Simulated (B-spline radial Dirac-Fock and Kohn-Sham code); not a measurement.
# Form factor and incoherent scattering function of Md⁸²⁺

System: mendelevium as Md⁸²⁺ in the configuration [Ar] 3d1.

Input of the calculation (task.json; shells as n, l, electrons):

```json
{"items": [{
  "Z": 101,
  "q": 82,
  "cfg": [[1, 0, 2], [2, 0, 2], [2, 1, 6], [3, 0, 2], [3, 1, 6], [3, 2, 1]],
  "A": 258,
  "rrms": 5.8921,
  "do": ["scatter"],
  "s": [0.0, 0.04, 0.05, 0.06, 0.08, 0.1, 0.12, 0.16, 0.2, 0.26, 0.33, 0.42, 0.53, 0.68, 0.86, 1.1, 1.4, 1.78, 2.27, 2.89, 3.68, 4.68, 5.96],
  "pz": [0, 0.1, 0.2, 0.3, 0.4, 0.5, 0.6, 0.8, 1.0, 1.2, 1.4, 1.6, 1.8, 2.0, 2.5, 3.0, 4.0, 5.0, 7.0, 10.0, 15.0, 20.0, 30.0, 40.0, 60.0, 100.0],
  "hv_scatter": [5000, 8047.8, 10000, 17479.3, 50000, 100000, 200000, 1000000]
}]}
```

Run with: `python xray_run.py task.json out`

Method: configuration-average Dirac-Fock orbitals. Computed with a radial B-spline solver. f₀ is the Fourier transform of the spherical electron density, S the Waller-Hartree incoherent function, and s = sin θ/λ.

```tsv
s (Å⁻¹)	f₀	S
0	19.000	0.000
0.04	18.998	0.002
0.05	18.997	0.004
0.06	18.995	0.005
0.08	18.992	0.009
0.1	18.987	0.014
0.12	18.981	0.021
0.16	18.966	0.037
0.2	18.947	0.057
0.26	18.911	0.097
0.33	18.857	0.155
0.42	18.769	0.250
0.53	18.635	0.395
0.68	18.405	0.639
0.86	18.062	0.999
1.1	17.503	1.570
1.4	16.669	2.394
1.78	15.457	3.534
2.27	13.774	5.026
2.89	11.691	6.777
3.68	9.451	8.662
4.68	7.494	10.499
5.96	6.082	12.160
```

f₀ starts at the number of electrons, 19, and has fallen to half at s ≈ 3.66 Å⁻¹. The sum of ⟨r²⟩ over the electrons is 0.1791 bohr².
